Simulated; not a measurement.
Caution: the restricted solution is unstable towards spin-unrestricted or complex orbitals, so a lower solution exists and this singlet may not be the ground state.  By single points with CAM-B3LYP-D3(BJ)/def2-SVP this is an excited spin state. Its broken-symmetry solution at this geometry lies 0.44 eV above the relaxed state of multiplicity 3. def2 core potentials replace the inner electrons of Sn.

**neutral split-vacancy SnV centre in an H-ended diamond cluster, multiplicity 1 (charge 0, multiplicity 1)**

Method: CAM-B3LYP-D3(BJ)/def2-SVP // PBE-D3(BJ)/def2-SVP.

- HOMO = -4.80 eV
- dipole moment = 0.00 D
- LUMO = -2.24 eV
- HOMO–LUMO gap = 2.56 eV
- fall of the energy when the singlet is solved spin-unrestricted = 0.582 eV
- <S²> of the broken-symmetry singlet = 1.00
- total energy = -1145.5490 Ha

```xyz
55

C     -1.5060    -1.4729     0.7475
C     -1.5077     0.7480    -1.4709
C     -0.7464     1.4551     1.4551
C      0.7463    -1.4549    -1.4549
C      1.5078    -0.7482     1.4709
C      1.5060     1.4732    -0.7475
C     -2.3688    -0.4404     1.4571
C     -2.3704     1.4572    -0.4385
C     -1.4757     0.4609     2.3651
C     -1.4774     2.3654     0.4628
C     -0.4373    -2.3397     1.4382
C     -0.4396     1.4397    -2.3376
C      0.4396    -1.4398     2.3377
C      0.4372     2.3398    -1.4383
C      1.4774    -2.3655    -0.4629
C      1.4758    -0.4608    -2.3649
C      2.3705    -1.4575     0.4384
C      2.3688     0.4405    -1.4570
C     -3.1780     0.4488     0.4504
C     -0.4515    -0.4301     3.1467
C     -0.4541     3.1482    -0.4283
C      0.4540    -3.1481     0.4283
C      0.4516     0.4300    -3.1467
C      3.1779    -0.4489    -0.4504
H     -2.0130    -1.9864    -0.0901
H     -2.0148    -0.0895    -1.9844
H      0.0875     1.9700     1.9697
H     -0.0876    -1.9698    -1.9694
H      2.0152     0.0889     1.9847
H      2.0133     1.9868     0.0897
H     -3.1261    -0.9599     2.0951
H     -3.1286     2.0959    -0.9560
H     -2.1375     0.9460     3.1269
H     -2.1391     3.1261     0.9495
H     -0.9469    -3.1009     2.0842
H     -0.9482     2.0863    -3.0992
H      0.9481    -2.0866     3.0992
H      0.9465     3.1012    -2.0842
H      2.1388    -3.1264    -0.9497
H      2.1376    -0.9462    -3.1266
H      3.1289    -2.0960     0.9558
H      3.1260     0.9601    -2.0950
H     -3.7819    -0.2113    -0.2094
H     -3.9004     1.0447     1.0474
H      0.2191     0.2339     3.7333
H     -1.0198    -1.0313     3.8894
H      0.2161     3.7364     0.2346
H     -1.0238     3.8893    -1.0300
H     -0.2161    -3.7364    -0.2348
H      1.0238    -3.8892     1.0300
H     -0.2191    -0.2339    -3.7332
H      1.0197     1.0314    -3.8894
H      3.7818     0.2111     0.2096
H      3.9004    -1.0446    -1.0475
Sn     0.0002     0.0002     0.0002
```
